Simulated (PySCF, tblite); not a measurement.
Isomers of C3H14N2SSi2, one GFN2-xTB conformer each. Single-point energies are computed at PBE0/pcSseg-1 (PySCF, gas phase, no added dispersion term), electronic only.

| SMILES | GFN2-xTB relative energy (kJ/mol) |
| --- | --- |
| CC(C)N[SiH2]N[SiH2]S | 0.0 |
| CS[Si@H](CCN)[SiH2]N | 273.7 |
| CC(C)[SiH2]S[SiH](N)N | 68.5 |

Conformers: `[CH3:1][CH:2]([CH3:3])[NH:4][SiH2:5][NH:6][SiH2:7][SH:8]` with C1–C2–N4–Si5 152°, C2–N4–Si5–N6 -179°, N4–Si5–N6–Si7 -165°, Si5–N6–Si7–S8 179°, N6–Si7–S8–H -58°; `[CH3:1][S:2][Si@H:3]([CH2:4][CH2:5][NH2:6])[SiH2:7][NH2:8]` with C1–S2–Si3–C4 171°, S2–Si3–C4–C5 52°, Si3–C4–C5–N6 176°, C4–C5–N6–H 63° and -179°, S2–Si3–Si7–N8 163°; `[CH3:1][CH:2]([CH3:3])[SiH2:4][S:5][SiH:6]([NH2:7])[NH2:8]` with C1–C2–Si4–S5 -61°, C2–Si4–S5–Si6 -64°, Si4–S5–Si6–N7 69°, S5–Si6–N7–H 33° and 171°, S5–Si6–N8–H -67° and 66°.

Question: What does PBE0/pcSseg-1 give for the same structures?

Answer: 
```csv
SMILES,PBE0/pcSseg-1 E (Eh),PBE0/pcSseg-1 (kJ/mol),GFN2-xTB (kJ/mol),point group
CC(C)[SiH2]S[SiH](N)N,-1208.82582,0.0,68.5,C1
CC(C)N[SiH2]N[SiH2]S,-1208.79666,76.6,0.0,C1
CS[Si@H](CCN)[SiH2]N,-1208.74416,214.4,273.7,C1
```

GFN2-xTB puts CC(C)N[SiH2]N[SiH2]S lowest instead; measured from each level's own lowest isomer, the values differ by up to 76.6 kJ/mol (CC(C)N[SiH2]N[SiH2]S: 0.0 against 76.6). As drawn, the highest has an Si–Si bond, which the lowest lacks.

Question: Which frontier levels, dipoles and rotational constants go with these structures?

Answer: 
```tsv
SMILES	HOMO (eV, PBE0/pcSseg-1)	LUMO (eV)	dipole (D)	A, B, C (MHz)
CC(C)[SiH2]S[SiH](N)N	-7.00	0.70	2.05	2011, 647.8, 575.0
CC(C)N[SiH2]N[SiH2]S	-6.94	0.20	2.94	3240, 366.8, 349.9
CS[Si@H](CCN)[SiH2]N	-6.47	-0.50	1.46	1140, 782.9, 487.3
```

Question: What happens when harmonic zero-point energies from GFN2-xTB frequencies are added?

Answer: 
```
               SMILES  ZPE (kJ/mol)  electronic (kJ/mol)  with ZPE (kJ/mol)
CC(C)[SiH2]S[SiH](N)N         450.4                  0.0                0.0
 CC(C)N[SiH2]N[SiH2]S         439.2                 76.6               65.3
 CS[Si@H](CCN)[SiH2]N         447.7                214.4              211.7
```

The zero-point energies span 11.2 kJ/mol. The order is unchanged.

Wall-clock times with 22 atoms in the input: PBE0/pcSseg-1 NMR shielding in PySCF (3 runs), 87 s to 2.5 min each. They ran on one thread of Arm Neoverse N1 or Intel Xeon at 2.5 GHz. The times give a sense of scale. The hosts were shared with other jobs.
